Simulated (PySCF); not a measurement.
These compounds are isomers of formula C₃H₈N₂Si.

A. SMILES C[C@@H](C#N)[SiH2]N
B. SMILES [SiH3]N1CCC=N1
C. `N[SiH](N)C1=CC1`
D. `C=C/C=N\[SiH2]N`

Spectrum 1. ¹H NMR (400 MHz, computed): δ 4.92 (m, 1H), 4.80 (m, 1H), 1.93 (m, 1H), 1.40 (d, 3H), 0.16 (br s, 2H). ¹³C{¹H} NMR (computed): δ 125.7 (C), 15.1 (CH3), 8.5 (CH).

Spectrum 2. ¹H NMR (400 MHz, computed): δ 8.62 (d, 1H), 6.46 (m, 1H), 6.22 (m, 1H), 5.94 (m, 1H), 5.20 (s, 2H), 0.78 (br s, 2H). ¹³C{¹H} NMR (computed): δ 173.2 (CH), 142.9 (CH), 136.9 (CH2).

Spectrum 3. ¹H NMR (400 MHz, computed): δ 6.18 (t, 1H), 4.90 (s, 3H), 3.45 (m, 2H), 2.92 (m, 2H). ¹³C{¹H} NMR (computed): δ 135.9 (CH), 47.5 (CH2), 37.0 (CH2).

Spectrum 4. ¹H NMR (400 MHz, computed): δ 8.06 (t, 1H), 5.50 (s, 1H), 0.93 (m, 2H), 0.42 (br s, 4H). ¹³C{¹H} NMR (computed): δ 136.7 (CH), 127.3 (C), 6.4 (CH2).

[PySCF: shielding tensors at PBE0/pcSseg-1 (GIAO); coordinates at the GFN2-xTB level; equivalent nuclei averaged; relativity neglected; no solvent; a single conformation]

Chemical shifts δ = σref − σ; ¹H (σ = 31.72 ppm) and ¹³C (σ = 186.93 ppm) vs TMS, all at this level. Where no couplings were computed, multiplicities follow the n + 1 count of equivalent neighbours, and m marks all less simple cases (inequivalent or close neighbours, rings, F or P nearby). Shifts are as computed. Against solution values, carbons near 30 ppm lie about +3 ppm off and those near 130 ppm about +5 ppm. Of 1309 compounds with measured shifts, 239 miss one by over three times the rms of a fit or turn the order of signals round; such compounds aren't used in these exercises. OH and NH positions are gas-phase values without hydrogen bonding to other molecules.

Task: Which spectrum belongs to which compound?

Result: 1–A, 2–D, 3–B, 4–C.

- Spectrum 1 (A): 3 ¹³C signals; δC 125.7 is a nitrile carbon; δC 15.1 is a methyl carbon.
- Spectrum 2 (D): 3 ¹³C signals; δC 142.9 is an alkene CH; δC 136.9 is a terminal =CH2 carbon.
- Spectrum 3 (B): 3 ¹³C signals; δC 47.5 is an sp3 CH2 bonded to N; δC 37.0 is an sp3 CH2 in a ring.
- Spectrum 4 (C): 3 ¹³C signals; δC 136.7 is an alkene CH; δC 127.3 is a fully substituted alkene carbon.

Timing: 4 timed runs behind this (PBE0/pcSseg-1 NMR shielding; inputs of 14 atoms) took 14 to 38 s of wall time each, on one thread of Arm Neoverse N1 (where recorded). Some hosts were shared, so the times are rough.
